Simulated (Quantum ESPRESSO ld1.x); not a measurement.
Species: U4+. Configuration: [Xe] 4f14 5d10 5f2.5 6s1.5 6p6 (fractional occupations, a model configuration). Method: Dirac Kohn-Sham, revPBE, spin-unpolarised, spherical densities, point nucleus; open shells fill j = l - 1/2 first; computed with ld1.x of Quantum ESPRESSO 7.5.

Radial electron density D(r) = 4 pi r^2 rho(r):

| r (bohr) | D(r) (e/bohr) |
|---|---|
| 0.001139 | 27.54 |
| 0.001315 | 32.99 |
| 0.001519 | 39.31 |
| 0.001768 | 47.00 |
| 0.002042 | 55.29 |
| 0.002358 | 64.53 |
| 0.002746 | 75.22 |
| 0.003171 | 86.06 |
| 0.003662 | 97.29 |
| 0.004263 | 109.1 |
| 0.004923 | 119.7 |
| 0.005686 | 129.0 |
| 0.006619 | 136.7 |
| 0.007644 | 141.3 |
| 0.008828 | 142.8 |
| 0.01028 | 141.1 |
| 0.01187 | 136.9 |
| 0.01371 | 131.4 |
| 0.01596 | 126.6 |
| 0.01843 | 125.0 |
| 0.02128 | 128.4 |
| 0.02478 | 138.1 |
| 0.02862 | 151.6 |
| 0.03305 | 165.8 |
| 0.03847 | 176.3 |
| 0.04443 | 177.5 |
| 0.05131 | 169.4 |
| 0.05974 | 155.4 |
| 0.06899 | 145.1 |
| 0.07968 | 145.0 |
| 0.09276 | 156.6 |
| 0.1071 | 169.6 |
| 0.1237 | 171.7 |
| 0.144 | 155.0 |
| 0.1663 | 128.8 |
| 0.1921 | 109.2 |
| 0.2236 | 108.0 |
| 0.2583 | 119.1 |
| 0.2983 | 124.3 |
| 0.3472 | 110.5 |
| 0.401 | 83.99 |
| 0.4631 | 59.01 |
| 0.5391 | 44.56 |
| 0.6226 | 40.02 |
| 0.7191 | 36.80 |
| 0.8371 | 30.34 |
| 0.9668 | 22.71 |
| 1.117 | 16.48 |
| 1.3 | 12.38 |
| 1.501 | 9.784 |
| 1.734 | 7.310 |
| 2.018 | 4.629 |
| 2.331 | 2.480 |
| 2.692 | 1.077 |
| 3.134 | 0.3507 |
| 3.619 | 0.09381 |
| 4.18 | 0.01872 |
| 4.866 | 0.002382 |
| 5.619 | 0.0002333 |

D(r) has 4 maxima, at r = 0.00883, 0.0420, 0.118, 0.291 bohr, and minima at 0.0180, 0.0741, 0.208 bohr, inside which lie 2.06, 10.89, 30.10 electrons.

Time and hardware: the run behind this needed 0.94 s of wall time on one thread (processor not recorded).
